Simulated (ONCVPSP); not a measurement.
**Pseudopotential generation for chromium (Cr): ONCV, BLYP, scalar-relativistic.**

- Element: Cr
- Generator: ONCVPSP 4.0.1
- Type: optimised norm-conserving Vanderbilt (ONCV)
- Functional: BLYP
- Relativity: scalar-relativistic
- Frozen core: [Ne]
- Valence charge: 14
- Reference configuration: 3s2 3p6 3d4 (charge +2)
- Partial waves: 3s: rc 1.05 bohr, ncon 4, nbas 7, qcut 10 1/bohr, 2 projectors, debl 2.8 Ha; 3p: rc 1.10 bohr, ncon 4, nbas 7, qcut 12.6 1/bohr, 2 projectors, debl 0.8 Ha; 3d: rc 1.50 bohr, ncon 4, nbas 8, qcut 12.3 1/bohr, 2 projectors, debl 1 Ha
- Local potential: polynomial inside 0.80 bohr (lpopt 5, dvloc0 0 Ha)
- Core correction: none

In the s channel the program set the typed energies aside and used -3.491, 0.250 Ha. In the p channel the program set the typed energies aside and used -2.439, 0.250 Ha.

All-electron outer shells of the reference configuration (BLYP, scalar-relativistic, ld1.x):

| shell | level (eV) | outermost node (bohr) | outermost maximum (bohr) |
| --- | --- | --- | --- |
| 3s | -94.98 | 0.36 | 0.78 |
| 3p | -66.37 | 0.33 | 0.80 |
| 3d | -22.87 | – | 0.82 |

(1) Estimate the cutoffs (Ha) at which the residual kinetic energy of the hardest occupied pseudo-wave falls to 1 and 0.1 mHa per electron.

(2) What does a ghost test show?

(3) Tests: 3s2 3p6 3d5 4s1; 3s2 3p6 3d5; 3s2 3p6 3d3; 3s2 3p6 3d4 4s1. Which has the largest error in its energy relative to the reference configuration, and how large is it?

Answers

(1) 49 Ha and 57 Ha.

(2) No bound ghost flagged; GHOST(+) flagged for s at 442.7 eV.

(3) 3s2 3p6 3d3, with +28 meV (all-electron minus pseudo) on +30.75 eV.

Cost: the ONCVPSP run behind this took 3.7 s of wall time on one thread (processor not recorded).
